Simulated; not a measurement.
Task: All-electron atom: Ac+ in [Rn] 7s2 (the NIST ground configuration). All-electron calculation, scalar-relativistic Kohn-Sham, BP86, spin-unpolarised, spherical densities, point nucleus. Program: a radial shooting solver on a logarithmic mesh with Libxc functionals. Some entries of the table are withheld. Estimate them.

orbital  occ.  eigenvalue (eV)  <1/r> (bohr^-1)
1s          2        -107143.4            116.0
2s          2              (1)            27.31
2p          6              (2)            23.16
3s          2        -4939.276            10.09
3p          6        -4049.789              (3)
3d         10        -3240.587            8.297
4s          2        -1232.762            4.385
4p          6        -941.9822            3.884
4d         10              (4)            3.506
4f         14        -308.0985            3.154
5s          2        -270.1002            1.944
5p          6        -182.4044            1.679
5d         10         -87.3761            1.372
6s          2         -47.7975           0.8214
6p          6         -27.1342           0.6573
7s          2          -9.4388              (5)

Result: 
(1) 2s eigenvalue (eV): -19784.92
(2) 2p eigenvalue (eV): -16607.21
(3) 3p <1/r> (bohr^-1): 8.909
(4) 4d eigenvalue (eV): -636.5856
(5) 7s <1/r> (bohr^-1): 0.3202

Run time: the run behind this took 0.24 s of wall time on one thread (processor not recorded).
